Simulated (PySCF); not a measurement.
Field gradients from PBE0/pcSseg-1 densities (PySCF, non-relativistic) at PBE0-D3(BJ)/def2-SVP geometries, isolated species, one conformer each; χzz is the principal value of largest magnitude, with Q(14N) = 0.02044 b, Q(11B) = 0.04059 b, Q(33S) = −0.0678 b. Where η is near 1, a small change in the tensor can flip the sign of χzz. The small basis limits the accuracy of the gradients.

(1) These 14N couplings (χzz in MHz, η) are listed in rising order: (-5.377, 0.35); (-5.161, 0.32); (-4.747, 0.68); (-4.251, 0.54); (-3.742, 0.29); (4.008, 0.47). Assign them to: the silicon-bound nitrogen of `[SiH3]N[C@@H]1CBCCC1`; N9 (pyridine-type nitrogen) in `[CH2:1]=[CH:2][CH2:3][n:4]1[cH:5][c:6]([CH3:7])[n:8][n:9]1`; the pyridine-type nitrogen of `c1cc(-c2ccsc2)ccn1`; N9 (pyridine-type nitrogen) in `[CH2:1]=[C:2]([CH2:3][CH3:4])[c:5]1[n:6][c:7]([CH3:8])[n:9][s:10]1`; N7 (pyrrole-type nitrogen) in `[CH3:1][S:2][c:3]1[cH:4][cH:5][n:6][n:7]1[CH:8]1[CH2:9][CH2:10]1`; the nitrogen bonded to C of `CC[C-](Cl)C#N`.

(2) These 11B couplings (χzz in MHz, η) are listed in rising order: (-3.250, 0.95); (3.655, 0.63); (4.407, 0.04); (5.780, 0.07). Assign them to: the three-coordinate boron of `COB(Br)[C@H]1C[C@H](C)C1`; the three-coordinate boron of `[SiH3]N[C@@H]1CBCCC1`; the boron bonded to 3 C and O of `CB(C)(C)<-O`; the three-coordinate boron of `CB(F)F`.

(3) Rank these 33S sites by the size of the quadrupole coupling, smallest first.
A. The sulfide sulfur of `CSc1ccnn1C1CC1`
B. The ring sulfur of `C=C(CC)c1nc(C)ns1`
C. The thiophene-type sulfur of `c1cc(-c2ccsc2)ccn1`

Answers

(1) -5.377 MHz, η 0.35: the pyridine-type nitrogen of `c1cc(-c2ccsc2)ccn1`; -5.161 MHz, η 0.32: the silicon-bound nitrogen of `[SiH3]N[C@@H]1CBCCC1`; -4.747 MHz, η 0.68: N9 (pyridine-type nitrogen) in `[CH2:1]=[CH:2][CH2:3][n:4]1[cH:5][c:6]([CH3:7])[n:8][n:9]1`; -4.251 MHz, η 0.54: N9 (pyridine-type nitrogen) in `[CH2:1]=[C:2]([CH2:3][CH3:4])[c:5]1[n:6][c:7]([CH3:8])[n:9][s:10]1`; -3.742 MHz, η 0.29: N7 (pyrrole-type nitrogen) in `[CH3:1][S:2][c:3]1[cH:4][cH:5][n:6][n:7]1[CH:8]1[CH2:9][CH2:10]1`; 4.008 MHz, η 0.47: the nitrogen bonded to C of `CC[C-](Cl)C#N`.

(2) -3.250 MHz, η 0.95: the three-coordinate boron of `COB(Br)[C@H]1C[C@H](C)C1`; 3.655 MHz, η 0.63: the three-coordinate boron of `CB(F)F`; 4.407 MHz, η 0.04: the boron bonded to 3 C and O of `CB(C)(C)<-O`; 5.780 MHz, η 0.07: the three-coordinate boron of `[SiH3]N[C@@H]1CBCCC1`.

(3) C (28.77 MHz), B (35.42 MHz), A (46.65 MHz).

All sites together:

```tsv
nucleus	site	Vzz (au)	η	χzz (MHz)
14N	the silicon-bound nitrogen of [SiH3]N[C@@H]1CBCCC1	-1.075	0.32	-5.161
14N	N9 (pyridine-type nitrogen) in [CH2:1]=[CH:2][CH2:3][n:4]1[cH:5][c:6]([CH3:7])[n:8][n:9]1	-0.988	0.68	-4.747
14N	the pyridine-type nitrogen of c1cc(-c2ccsc2)ccn1	-1.120	0.35	-5.377
14N	N9 (pyridine-type nitrogen) in [CH2:1]=[C:2]([CH2:3][CH3:4])[c:5]1[n:6][c:7]([CH3:8])[n:9][s:10]1	-0.885	0.54	-4.251
14N	N7 (pyrrole-type nitrogen) in [CH3:1][S:2][c:3]1[cH:4][cH:5][n:6][n:7]1[CH:8]1[CH2:9][CH2:10]1	-0.779	0.29	-3.742
14N	the nitrogen bonded to C of CC[C-](Cl)C#N	0.835	0.47	4.008
11B	the three-coordinate boron of COB(Br)[C@H]1C[C@H](C)C1	-0.341	0.95	-3.250
11B	the three-coordinate boron of [SiH3]N[C@@H]1CBCCC1	0.606	0.07	5.780
11B	the boron bonded to 3 C and O of CB(C)(C)<-O	0.462	0.04	4.407
11B	the three-coordinate boron of CB(F)F	0.383	0.63	3.655
33S	the ring sulfur of C=C(CC)c1nc(C)ns1	2.223	0.57	-35.42
33S	the thiophene-type sulfur of c1cc(-c2ccsc2)ccn1	1.806	0.47	-28.77
33S	the sulfide sulfur of CSc1ccnn1C1CC1	-2.929	0.69	46.65
```

Time and hardware: 9 timed runs behind this (PBE0/pcSseg-1 NMR shielding; inputs of 7 to 22 atoms) needed 2.7 to 87 s of wall time each (median 46 s), on 1 to 2 threads of various AMD EPYC, Arm Neoverse and Intel Xeon processors (where recorded). Some hosts were shared, so the times are rough.
